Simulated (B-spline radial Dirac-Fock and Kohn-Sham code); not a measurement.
Cross section and asymmetry of the 6d5/2 subshell of Ds⁵⁺

System: the Ds⁵⁺ ion, [Rn] 5f14 6d5 (predicted ground configuration). The computed 6d5/2 threshold is 65.11 eV; without correlation, outer thresholds are uncertain by 1 to 2 eV. With an open shell the threshold is an average over the terms of the final ion.

Input of the calculation (task.json; shells as n, l, electrons):

```json
{"items": [{
  "Z": 110,
  "q": 5,
  "cfg": [[1, 0, 2], [2, 0, 2], [2, 1, 6], [3, 0, 2], [3, 1, 6], [3, 2, 10], [4, 0, 2], [4, 1, 6], [4, 2, 10], [4, 3, 14], [5, 0, 2], [5, 1, 6], [5, 2, 10], [5, 3, 14], [6, 0, 2], [6, 1, 6], [6, 2, 5]],
  "A": 282,
  "rrms": 6.0522,
  "do": ["binding", "quiet", "photo", "scan"],
  "hv": [40.7, 63.6, 81.0, 185.0, 302.0, 647.0, 1020.0, 2120.0, 2700.0, 2980.0, 3010.0, 3060.0, 3160.0, 8220.0, 10300.0, 22200.0, 22600.0, 33600.0, 34800.0, 37300.0, 50700.0, 71100.0, 109000.0, 130000.0]
}]}
```

Launch: `python xray_run.py task.json out`

Calculated with a radial finite-basis atomic code, using Dirac-Hartree-Slater photoionisation with all multipoles and Dirac-Fock thresholds. Interchannel coupling and autoionising resonances are not included, so magnitudes near threshold are approximate.

Q: How do σ and β run from threshold to 400 eV kinetic energy?

A: The cross section shows no minimum in this range. It is largest at the lowest energy, 2.07 Mb. β ranges from -0.49 (at 255.8 eV) to 1.98.

```
kinetic energy (eV)  σ (Mb)      β
                1.5    2.07   0.97
                2.3    1.98   1.04
                3.7    1.85   1.13
                5.7    1.67   1.24
                9.0    1.42   1.36
               14.0    1.08   1.51
               21.9   0.795   1.69
               34.2   0.497   1.87
               53.5   0.256   1.98
               83.7   0.109   1.79
              130.9  0.0444   0.80
              204.6  0.0251  -0.35
              319.9  0.0207  -0.34
```

Run: 9.7 s of CPU time on 1 thread of Neoverse-V1 (shared host), peak memory 0.48 GiB.
